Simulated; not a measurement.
The numbers below are computed, except where a source is named.
Ionisation ladder of zinc, from Zn I to Zn XII. Each ion is in the ground configuration listed by NIST, and IE = E(next ion) - E(this ion). Level of theory: Dirac Kohn-Sham, BLYP, spin-unpolarised, spherical densities, finite nucleus; open shells are shared between the two j in proportion to 2j + 1; Fermi nuclear charge, rms radius 3.9283 fm (a radial shooting solver on a logarithmic mesh with Libxc functionals).

| species | configuration | E (hartree) | IE, Delta-SCF (eV) | -e(HOMO) (eV) | HOMO | <r> HOMO (bohr) | IE, NIST (eV) | kind | error (eV) |
|---|---|---|---|---|---|---|---|---|---|
| Zn I | [Ar] 3d10 4s2 | -1796.45009 | 9.940 | 5.961 | 4s1/2 | 2.65 | 9.394 | exp. | +0.546 |
| Zn II | [Ar] 3d10 4s1 | -1796.08480 | 18.657 | 14.126 | 4s1/2 | 2.40 | 17.964 | exp. | +0.692 |
| Zn III | [Ar] 3d10 | -1795.39918 | 40.544 | 30.740 | 3d5/2 | 0.885 | 39.723 | exp. | +0.821 |
| Zn IV | [Ar] 3d9 | -1793.90921 | 61.785 | 50.545 | 3d5/2 | 0.824 | 59.57 | exp. | +2.212 |
| Zn V | [Ar] 3d8 | -1791.63864 | 85.616 | 73.125 | 3d5/2 | 0.776 | 83 | semi-emp. | +3.016 |
| Zn VI | [Ar] 3d7 | -1788.49230 | 111.75 | 98.132 | 3d5/2 | 0.737 | 108 | semi-emp. | +3.8 |
| Zn VII | [Ar] 3d6 | -1784.38547 | 140.00 | 125.34 | 3d5/2 | 0.704 | 134 | semi-emp. | +6.1 |
| Zn VIII | [Ar] 3d5 | -1779.24051 | 170.23 | 154.58 | 3d5/2 | 0.675 | 174 | semi-emp. | -3.7 |
| Zn IX | [Ar] 3d4 | -1772.98486 | 202.32 | 185.73 | 3d5/2 | 0.650 | 203 | semi-emp. | -0.7 |
| Zn X | [Ar] 3d3 | -1765.54975 | 236.20 | 218.72 | 3d5/2 | 0.627 | 238 | theory | -1.8 |
| Zn XI | [Ar] 3d2 | -1756.86944 | 271.81 | 253.45 | 3d5/2 | 0.607 | 274.4 | semi-emp. | -2.6 |
| Zn XII | [Ar] 3d1 | -1746.88067 | 309.07 | 289.88 | 3d5/2 | 0.588 | 311 | semi-emp. | -1.7 |

Reference values: NIST Atomic Spectra Database (exp. = measured, semi-emp. = semi-empirical, theory = theoretical value adopted there). Errors are taken from the NIST values before rounding. The ionisation energy per charge of the ion left behind rises most, in proportion, at Zn III ([Ar] 3d10), from 9.328 to 13.515 eV. Against the entries that are not theoretical the mean signed error is +2.1 % and the largest +5.8 %. Spin polarisation and multiplet splitting are left out, so open shells lie too high by an amount that depends on their filling.

Beside tabulated values, note that spin-unpolarised runs miss the spin-polarisation part of the exchange energy of open shells.

Time and hardware: 13 timed runs behind this took 0.05 to 3.5 s of wall time each (median 0.08 s), on one thread (processor not recorded).
